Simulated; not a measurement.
All-electron atom: U V in [Rn] 5f2 (the NIST ground configuration). All-electron calculation, Dirac Kohn-Sham, OLYP, spin-unpolarised, spherical densities, point nucleus; open shells fill j = l - 1/2 first. Program: a radial shooting solver on a logarithmic mesh with Libxc functionals.

X-ray form factor f0, the Fourier transform of the density (f0(0) = 88):

| sin(theta)/lambda (1/angstrom) | f0 (electrons) |
|---|---|
| 0.05 | 87.147 |
| 0.1 | 84.749 |
| 0.15 | 81.224 |
| 0.2 | 77.089 |
| 0.25 | 72.803 |
| 0.3 | 68.681 |
| 0.4 | 61.422 |
| 0.5 | 55.428 |
| 0.6 | 50.319 |
| 0.8 | 41.915 |
| 1 | 35.462 |
| 1.25 | 29.266 |
| 1.5 | 24.376 |
| 2 | 17.747 |

Timing: the calculation behind this took 0.19 s of wall time on one thread (processor not recorded).
